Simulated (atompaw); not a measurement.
Plane-wave convergence, PAW (atompaw) potential for Ti

| Quantity | Value |
| --- | --- |
| Element | Ti (Z = 22) |
| Generator | atompaw 4.2.0.5 |
| Type | PAW |
| Functional | PBE |
| Relativity | scalar-relativistic |
| Frozen core | [Ne] |
| Valence charge | 12 |
| Reference configuration | 3s2 3p6 3d2 4s2 4p0 |
| Partial waves | 3s (bound): rc 1.10 bohr; 4s (bound): rc 2.25 bohr; 3p (bound): rc 1.35 bohr; 4p (bound, empty): rc 2.25 bohr; 3d (bound): rc 2.25 bohr; 3d channel at 3.5 Ry: rc 2.25 bohr |
| Local potential | troulliermartins scheme with l = 3 at 0 Ry, radius 1.85 bohr |
| Core correction | smooth core density matched at 2.25 bohr |
| Augmentation charge | besselshape compensation charge, radius 1.90 bohr; PAW radius 2.25 bohr; waves and projectors: custom rrkj gramschmidtortho |

The pseudo-atom Hamiltonian at the reference potential is diagonalised in spherical Bessel functions j_l(qr) that vanish at 20 bohr, with q² up to the cutoff. All-electron valence levels (Ry): 3s -4.6035, 4s -0.3283, 3p -2.8562, 4p -0.1078, 3d -0.3130.

**Question.** How do the lowest levels (Ry) of each channel move with the cutoff, and are there ghosts?

**Answer.**

```tsv
cutoff (Ry)	s #1	s #2	s #3	p #1	p #2	d #1	f #1	Σ f·Δε (mRy)
8	-4.0533	-0.3281	0.0015	-0.1070	0.0436	0.0418	0.1040	18305.8
12	-4.5075	-0.3282	0.0015	-0.1077	0.0433	-0.2188	0.1040	16871.9
21	-4.5986	-0.3283	0.0015	-2.5238	-0.1077	-0.3127	0.1040	2005.1
30	-4.6019	-0.3283	0.0015	-2.8276	-0.1077	-0.3129	0.1040	174.9
45	-4.6029	-0.3283	0.0014	-2.8556	-0.1078	-0.3130	0.1040	5.1
55	-4.6033	-0.3283	0.0014	-2.8557	-0.1078	-0.3130	0.1040	3.6
80	-4.6034	-0.3283	0.0014	-2.8561	-0.1078	-0.3130	0.1040	0.8
100	-4.6035	-0.3283	0.0014	-2.8561	-0.1078	-0.3130	0.1040	0.5
400	-4.6036	-0.3283	0.0014	-2.8562	-0.1078	-0.3130	0.1040	0.0
```

Result: no extra level below or beside the all-electron valence levels (s, p, d, f tested); 10 mRy is reached at 45 Ry and 1 mRy at 80 Ry.

The atompaw run behind this took 5.1 s (wall time) on one thread (processor not recorded).
